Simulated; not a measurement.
Strength of the C–Si bond: CH6F2Si2 → Si2H3F2 + CH3

Species: CH6F2Si2 `C[SiH](F)[SiH2]F`, singlet; Si2H3F2 `F[SiH][SiH2]F`, doublet; CH3 `[CH3]`, doublet. 

Shapes, held fixed at every level: PBE0-D4/def2-TZVP. Flexible molecules stand in one conformer, not always the lowest. Programs: an electronic-structure code. Electronic energies: no zero-point or thermal term.

| level | kind | ΔE (kJ/mol) | less CCSD(T)/CBS estimate | core time (sum over the molecules) |
| --- | --- | --- | --- | --- |
| HF/def2-TZVPP | Hartree–Fock | +283.5 | -114.1 | – |
| PBE-D4/def2-TZVPP | GGA | +382.0 | -15.6 | 9.7 s |
| B3LYP-D4/def2-TZVPP | global hybrid | +376.0 | -21.6 | 16 s |
| PBE0-D4/def2-TZVPP | global hybrid | +383.1 | -14.5 | 11 s |
| wB97M-V/def2-TZVPP | range-separated hybrid | +400.5 | +2.9 | 38 s |
| wB97X-V/def2-TZVPP | range-separated hybrid | +400.3 | +2.7 | 28 s |
| CCSD/def2-TZVPP | coupled cluster or CI | +380.0 | -17.6 | – |
| CCSD(T)/CBS estimate | coupled cluster or CI | +397.6 | 0.0 | 6.6 min |

The highest level, CCSD(T)/CBS estimate, gives ΔE = +397.6 kJ/mol; the levels span +283.5 to +400.5. The column of differences is taken from that level and isn't an error. Hartree–Fock misses the correlation of the pair that is broken and comes out low. No measured value is set beside it here. Open shells run unrestricted. The CBS estimate extrapolates MP2 from def2-TZVPP and def2-QZVPP and adds CCSD(T) − MP2 in the triple-zeta set, cores frozen. Core time is wall time times threads, on shared x86 and Arm servers, and rough.

Timing: 20 of the runs behind this (inputs of 4 to 11 atoms) took 0.35 to 39 s of wall time each (median 1.5 s), on 2 to 4 threads of AMD EPYC 9R45 or Intel Xeon 6975P-C (where recorded). Of these: PBE-D4/def2-TZVPP single point (3 runs), 0.45 to 1.4 s each; CCSD(T)/def2-TZVPP single point (3 runs), 1.1 to 39 s each. The times give a sense of scale, and aren't a controlled comparison. Some hosts were shared, and the program was a development build.
